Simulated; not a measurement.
CH3BFI (`CB(F)I`), one more setting.

```yaml
crystal:
  periodic: [false, false, false]
  atoms:
    - {symbol: C, position_ang: [0.080494, 0.754626, 0.005685]}
    - {symbol: B, position_ang: [0.152652, -0.794351, 0.050734]}
    - {symbol: F, position_ang: [1.223615, -1.437713, 0.461638]}
    - {symbol: I, position_ang: [-1.510769, -2.016137, -0.547062]}
    - {symbol: H, position_ang: [-0.217586, 1.099276, -0.987965]}
    - {symbol: H, position_ang: [-0.696974, 1.107694, 0.690839]}
    - {symbol: H, position_ang: [1.029769, 1.218605, 0.280430]}
basis:
  gaussian: {orbitals: def2-SVPD, fitting: {mean_field: cc-pVTZ-jkfit}}
hamiltonian: {xc: {name: PBEsol}, dispersion: d3bjatm}
```

```sh
$ dft run in.yaml --threads 2 --pin off --events-out ev --progress --plain --max-ram 32768MiB --backend cpu
```

Shortened log:

```
Functional definition: PBEsol
Error: <dir> the basis set cc-pVTZ-JKFIT has no functions for I
```
